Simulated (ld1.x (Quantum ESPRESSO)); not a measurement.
**Ac (Z = 89): TM semilocal pseudisation with LDA (PZ), scalar-relativistic reference atom.**

Input for ld1.x (Quantum ESPRESSO) 7.5:

```
&input
   title='Ac', zed=89., rel=1, dft='PZ', iswitch=3,
   config='[Rn] 5f-2 6d1 7s2 7p0',
   nld=4, rlderiv=4.05, eminld=-3.0, emaxld=5.0, deld=0.02
 /
 &inputp
   pseudotype=1, tm=.true., lloc=2,
   nlcc=.false.,
   file_pseudopw='Ac.pp', file_wfcaegen='ae.wfc', file_wfcncgen='nc.wfc'
 /
4
7S  1  0   2.00   0.00  3.70  3.70  0.0
6P  2  1   6.00   0.00  3.45  3.45  0.0
5F  4  3  -2.00   0.45  3.30  3.30  0.0
6D  3  2   1.00   0.00  3.75  3.75  0.0
 &test
   configts(1)='6p6 6d1 7s2 7p0'
 /
```

Command:

```bash
ld1.x < Ac.in > Ac.out
```

Resulting log (shortened: banner, matrices, multipoles, cross overlaps and the repeated all-electron block are left out):

```
Program LD1 v.7.5
     --------------------------- All-electron run ----------------------------

     Ac
     scalar relativistic calculation

     atomic number is 89.00
     dft =PZ   lsd =0 sic =0 latt =0  beta=0.20 tr2=1.0E-14
     Exchange-correlation= PZ
                           (   1   1   0   0   0   0   0)
     mesh =1289 r(mesh) = 100.62127 a.u. xmin = -7.00 dx = 0.01250
     1 Ry =  13.60569312 eV, c = 137.03599908

     n l     nl                  e(Ry)          e(Ha)          e(eV)
     1 0     1S 1( 2.00)     -7867.5892     -3933.7946   -107044.0048
     2 0     2S 1( 2.00)     -1452.5068      -726.2534    -19762.3619
     2 1     2P 1( 6.00)     -1219.6429      -609.8214    -16594.0869
     3 0     3S 1( 2.00)      -362.1820      -181.0910     -4927.7370
     3 1     3P 1( 6.00)      -297.0093      -148.5046     -4041.0167
     4 0     4S 1( 2.00)       -89.9274       -44.9637     -1223.5252
     4 1     4P 1( 6.00)       -68.6173       -34.3086      -933.5854
     3 2     3D 1(10.00)      -237.6322      -118.8161     -3233.1507
     5 0     5S 1( 2.00)       -19.3205        -9.6602      -262.8685
     5 1     5P 1( 6.00)       -12.8697        -6.4348      -175.1008
     4 2     4D 1(10.00)       -46.2303       -23.1151      -628.9950
     6 0     6S 1( 2.00)        -3.0004        -1.5002       -40.8226
     5 2     5D 1(10.00)        -5.8927        -2.9463       -80.1742
     4 3     4F 1(14.00)       -22.1274       -11.0637      -301.0584
     6 1     6P 1( 6.00)        -1.4882        -0.7441       -20.2485
     6 2     6D 1( 1.00)        -0.1748        -0.0874        -2.3778
     7 0     7S 1( 2.00)        -0.3006        -0.1503        -4.0903
     7 1     7P 1( 0.00)        -0.0920        -0.0460        -1.2520

     final scf error:  5.7E-15 reached in  36 iterations

     Etot =  -51381.641982 Ry,  -25690.820991 Ha, -699082.852966 eV

     Ekin =   59686.520879 Ry,   29843.260440 Ha,  812076.486660 eV
     Encl = -129474.470707 Ry,  -64737.235354 Ha,-1761589.915703 eV
     Eh   =   19269.990523 Ry,    9634.995261 Ha,  262181.577533 eV
     Exc  =    -863.682677 Ry,    -431.841338 Ha,  -11751.001456 eV

     normalization and overlap integrals

     s(1S/1S) =  1.000000  <r> =   0.0143  <r2> =    0.0003  r(max) =   0.0086
     s(2S/2S) =  1.000000  <r> =   0.0602  <r2> =    0.0043  r(max) =   0.0510
     s(2P/2P) =  1.000000  <r> =   0.0556  <r2> =    0.0038  r(max) =   0.0428
     s(3S/3S) =  1.000000  <r> =   0.1553  <r2> =    0.0276  r(max) =   0.1439
     s(3P/3P) =  1.000000  <r> =   0.1588  <r2> =    0.0293  r(max) =   0.1457
     s(4S/4S) =  1.000000  <r> =   0.3378  <r2> =    0.1288  r(max) =   0.3203
     s(4P/4P) =  1.000000  <r> =   0.3628  <r2> =    0.1494  r(max) =   0.3409
     s(3D/3D) =  1.000000  <r> =   0.1443  <r2> =    0.0243  r(max) =   0.1193
     s(5S/5S) =  1.000000  <r> =   0.7135  <r2> =    0.5691  r(max) =   0.6696
     s(5P/5P) =  1.000000  <r> =   0.8046  <r2> =    0.7268  r(max) =   0.7493
     s(4D/4D) =  1.000000  <r> =   0.3775  <r2> =    0.1641  r(max) =   0.3452
     s(6S/6S) =  1.000000  <r> =   1.5965  <r2> =    2.8481  r(max) =   1.4533
     s(5D/5D) =  1.000000  <r> =   0.9611  <r2> =    1.0507  r(max) =   0.8597
     s(4F/4F) =  1.000000  <r> =   0.3788  <r2> =    0.1688  r(max) =   0.3009
     s(6P/6P) =  1.000000  <r> =   1.9754  <r2> =    4.3974  r(max) =   1.7531
     s(6D/6D) =  1.000000  <r> =   3.5370  <r2> =   14.9041  r(max) =   2.6482
     s(7S/7S) =  1.000000  <r> =   4.3023  <r2> =   20.8772  r(max) =   3.7112
     s(7P/7P) =  1.000000  <r> =   6.2057  <r2> =   43.8852  r(max) =   5.2011

     ------------------------ End of All-electron run ------------------------

     --------------------- Generating NC pseudopotential ---------------------

      Generating local pot.: lloc=2, matching radius rcloc =   3.7500

      Wfc   7S  rcut= 3.711  Using Troullier-Martins method

      Wfc   6P  rcut= 3.443  Using Troullier-Martins method

      Wfc   5F  rcut= 3.275  Using Troullier-Martins method

     ------------------- End of pseudopotential generation -------------------

     Computing logarithmic derivative in   4.02544

       Warning: n=3, l=1 expected 1 nodes, found 0
       Setting wfc to zero for this iteration
       (This warning will only be printed once per wavefunction)

     Computing logarithmic derivative in   4.02544
     Computing the partial wave expansion
     R is outside the sphere for l=    0 j= 0.00
     R is outside the sphere for l=    1 j= 0.00
       no projector for channel:   2
     R is outside the sphere for l=    3 j= 0.00

     ---------------------- Testing the pseudopotential ----------------------

     Ac
     scalar relativistic calculation

     atomic number is 89.00   valence charge is  9.00
     dft =PZ   lsd =0 sic =0 latt =0  beta=0.20 tr2=1.0E-14
     mesh =1289 r(mesh) = 100.62127 xmin = -7.00 dx = 0.01250

     n l     nl             e AE (Ry)        e PS (Ry)    De AE-PS (Ry)
     2 1     6P   1( 6.00)       -1.48823       -1.48823       -0.00000
     3 2     6D   1( 1.00)       -0.17477       -0.17477        0.00000
     1 0     7S   1( 2.00)       -0.30063       -0.30063        0.00000
     3 1     7P   1( 0.00)       -0.09202       -0.09202        0.00000

     eps = 2.6E-16  iter = 11

     Etot =  -51381.641982 Ry,  -25690.820991 Ha, -699082.852966 eV
     Etotps =   -36.588817 Ry,     -18.294408 Ha,    -497.816216 eV

     Ekin =      10.251367 Ry,       5.125683 Ha,     139.476950 eV
     Encl =     -67.773011 Ry,     -33.886506 Ha,    -922.098791 eV
     Ehrt =      28.511144 Ry,      14.255572 Ha,     387.913876 eV
     Ecxc =      -5.341410 Ry,      -2.670705 Ha,     -72.673583 eV
     Epseu=      -2.236907 Ry,      -1.118453 Ha,     -30.434667 eV

     ---------------------- End of pseudopotential test ----------------------
```

Generation and configuration tests took about 2.6 s on one core of a shared server CPU.
